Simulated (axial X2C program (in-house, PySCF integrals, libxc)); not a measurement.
Working with the constants of LiFr⁺

A bond curve at the CCSD(T) level, 2c, was computed with an axial X2C code built on PySCF integrals (basis Fr dyall-cv3z [16s18p12d6f1g], Li dyall-cv3z [7s8p2d] (cores contracted in-house)) for the state Ω = 1/2 (⟨Sz⟩ = 0.50, ⟨Lz⟩ = 0.00 at HF). Its fit gives Re = 4.3100 Å, ωe = 124.2 cm⁻¹, ωexe = 0.871 cm⁻¹ and αe = 1.257e-03 cm⁻¹; the masses are 223.0197 and 7.0160 u. Two-component means X2C with spin–orbit coupling and atomic mean-field Coulomb and Gaunt terms.

Correlated methods: 9 electrons correlated (number of frozen shells: Fr 5 s, 4 p, 3 d, 1 f; Li 1 s), 271 virtual spin orbitals or spinors in MP2, 77 natural virtuals in coupled cluster.

**Question.** Find the reduced mass, Be and the force constant.

**Answer.** From the CCSD(T) values: μ = 6.8020 u. Be = 16.8576/(μ Re²) = 0.1334 cm⁻¹. k = 5.8918×10⁻⁷ μ ωe² = 0.0618 mdyn/Å.

**Question.** A Morse curve ties αe to the other constants (Pekeris). How well does that hold?

**Answer.** αe(Morse) = 6Be²/ωe × (√(ωexe/Be) − 1) = 1.337e-03 cm⁻¹; the CCSD(T) curve gives 1.257e-03 cm⁻¹, a ratio of 1.06.

**Question.** Estimate the centrifugal constant by the Kratzer relation.

**Answer.** D = 4Be³/ωe² = 6.16e-07 cm⁻¹.

**Question.** Estimate De from a Morse curve and compare with the computed well depth of 0.415 eV to Fr+ + Li.

**Answer.** De(Morse) = ωe²/(4ωexe) = 0.549 eV against 0.415 eV computed, a ratio of 1.32. The extrapolation overshoots: the well softens faster than a Morse curve, or the lowest atomic limit lies below the one to which the curve heads.

**Question.** Where do the fundamental and the first overtone lie?

**Answer.** ν(1←0) = ωe − 2ωexe = 122.5 cm⁻¹; ν(2←0) = 2ωe − 6ωexe = 243.2 cm⁻¹.

The state is a single determinant with fixed occupations, the lowest that a limited PBE0 search found. Dissociation energies refer to the lowest single-determinant-based atoms at the same level and basis. CCSD and (T) use frozen natural virtuals with an MP2 correction for the truncation; (T) itself is uncorrected, so its De runs slightly low.

Cost: the run behind this (2 atoms in its input) needed 19 s on one thread of Arm Neoverse V1. The host was shared, so the time is rough.
